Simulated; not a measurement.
A structure relaxed at r2SCAN-D4/def2-SVP, charge 0, singlet:

| atom | x (Å) | y (Å) | z (Å) |
| --- | --- | --- | --- |
| Al1 | -0.675 | -2.307 | -0.404 |
| C2 | -0.401 | 0.639 | 1.676 |
| C3 | 1.803 | 0.317 | -0.163 |
| C4 | -0.761 | 1.232 | -1.128 |
| P5 | 0.006 | 0.016 | 0.004 |
| H6 | -0.079 | 1.684 | 1.809 |
| H7 | 0.093 | 0.005 | 2.427 |
| H8 | -1.488 | 0.568 | 1.832 |
| H9 | 2.344 | -0.323 | 0.549 |
| H10 | 2.122 | 0.041 | -1.179 |
| H11 | 2.058 | 1.373 | 0.026 |
| H12 | -0.497 | 0.975 | -2.165 |
| H13 | -1.856 | 1.173 | -1.032 |
| H14 | -0.428 | 2.258 | -0.909 |
| H15 | -2.260 | -2.152 | -0.174 |
| H16 | 0.177 | -3.035 | 0.751 |
| H17 | -0.157 | -2.463 | -1.920 |

Task: Give its formula, name or SMILES and point group.

Result: Al(PMe3)H3 (C3H12AlP). Point group C3v (tolerance 0.1 Å).

Task: Summarise the bond lengths by kind (pairs closer than 1.2 times the sum of covalent radii, bridged metal pairs left out).

Result: 3 × C–P 1.83 Å; 1 × Al–P 2.45 Å; 9 × C–H 1.10 Å; 3 × Al–H 1.61 Å.

The r2SCAN-D4/def2-SVP relaxation behind this (17 atoms in its input) took 12 s of wall time on 4 threads of Intel Xeon 6975P-C. Launch command: `dft run in.yaml --threads 4 --pin off --events-out ev --progress --plain --max-ram 8704MiB`. The host was shared, so the time is rough. The program was a development build.
